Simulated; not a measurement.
Species: Se I. Configuration: [Ar] 3d8 4s2 4p4 4d2 (not the ground configuration).

All-electron calculation, scalar-relativistic Kohn-Sham, LDA (Slater exchange, Perdew-Wang correlation), spin-polarised, spherical densities, finite nucleus; open shells are filled with parallel spins first; Fermi nuclear charge, rms radius 4.14 fm. Program: a radial shooting solver on a logarithmic mesh with Libxc functionals.

Energy parts (eV):
| part | energy |
|---|---|
| total | -65898.618 |
| kinetic | 67227.529 |
| electron-nucleus | -158009.835 |
| Hartree | 27144.228 |
| exchange-correlation | -2260.540 |

Orbitals (lengths in bohr, moments of r in powers of bohr; <r^-3> diverges for s and p1/2; r(max) is where P^2 peaks):
orbital  occ.  eigenvalue (eV)  <r^-3>      <r>     <r^2>   r(max)
1s up       1        -12522.38       -  0.04414  0.002623  0.02884
1s down     1        -12522.16       -  0.04414  0.002623  0.02884
2s up       1        -1647.416       -   0.1963   0.04542   0.1648
2s down     1        -1645.056       -   0.1962   0.04536   0.1647
2p up       3        -1455.217    1224   0.1713   0.03594   0.1318
2p down     3        -1453.324    1225   0.1712   0.03588   0.1317
3s up       1        -248.0610       -   0.5652    0.3670   0.4987
3s down     1        -244.6274       -   0.5662    0.3683   0.4992
3p up       3        -187.6509   183.9   0.5755    0.3872   0.4947
3p down     3        -184.2291   182.6   0.5768    0.3890   0.4954
3d up       5         -87.9355   22.23   0.5874    0.4230   0.4385
3d down     3         -84.3482   22.05   0.5904    0.4275   0.4400
4s up       1         -30.3157       -    1.581     2.846    1.380
4s down     1         -27.7824       -    1.590     2.884    1.382
4p up       3         -16.7735   19.47    1.849     3.949    1.555
4p down     1         -14.3745   18.99    1.877     4.087    1.563
4d up       2          -1.1931  0.5356    4.194     22.61    2.669
4d down     0          -0.1053  0.1692    8.127     91.26    4.382

The highest occupied level is 4d up at -1.193 eV. Summed over all electrons, <r^2> = 73.65 bohr^2, which gives a Langevin (diamagnetic) susceptibility term of -58.3 x 10^-6 cm^3/mol. The spin density at the nucleus is -1.029 e/bohr^3 (1s -0.435, 2s -2.701, 3s 1.801, 4s 0.306). The density falls to 0.001 e/bohr^3 at r = 4.83 bohr.

Run time: the calculation behind this took 0.19 s (wall time) on one thread (processor not recorded).
